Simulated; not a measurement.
The same path of CH5BNO (9 atoms, charge 1, multiplicity 1) was run twice with different band settings. The coordinate that changes most is the dihedral B1–N2–C3–O4.

Method: RHF/def2-SVP.

Relaxed end points:

```xyz
9
Properties=species:S:1:pos:R:3
B -0.083 1.014 -0.903
N 0.486 -0.255 -0.412
C 0.169 -0.905 0.676
O -0.697 -0.559 1.517
H 0.344 1.443 -1.919
H -0.935 1.534 -0.255
H 1.207 -0.694 -0.961
H 0.677 -1.835 0.911
H -1.167 0.257 1.346
```

```xyz
9
Properties=species:S:1:pos:R:3
B -0.397 1.312 -0.773
N 0.226 0.037 -0.348
C -0.107 -0.592 0.740
O 0.385 -1.676 1.153
H -0.007 1.787 -1.785
H -1.239 1.757 -0.064
H 0.945 -0.367 -0.929
H -0.877 -0.173 1.378
H 1.069 -2.087 0.628
```

Common settings: movable images 7; climbing image yes; spring 5.0 eV/Å²; start path IDPP; force threshold 0.05 eV/Å; iteration limit 60; end points relaxed.

| run | optimiser | largest step |
| --- | --- | --- |
| 1 | quadratic models (default) | default |
| 2 | lbfgs | 0.5 Å |

(1) What does each run give, and how far can it be trusted?

## Answers

(1) Run 1: converged after 7 iterations, highest image 1.123 eV above the first end. A vibrational analysis at the climbing image gives one clearly imaginary mode, 510i cm⁻¹: a first-order saddle point.
Run 2: converged after 34 iterations, highest image 1.122 eV above the first end. Another band between the same ends (7 images) ends at a top of the same energy, where a vibrational analysis finds 1 clearly imaginary mode.
Limits of this set-up: the dipole of an ion depends on the origin.

Time and hardware: 5 timed runs behind this took 11 s to 7.2 min of wall time each (median 72 s), on one thread (processor not recorded). Launch command: `dft run input.yaml --threads 1 --pin off --max-ram 2048MiB --backend cpu --events-out ev --progress --plain --runs-dir out`. The program was a development build.
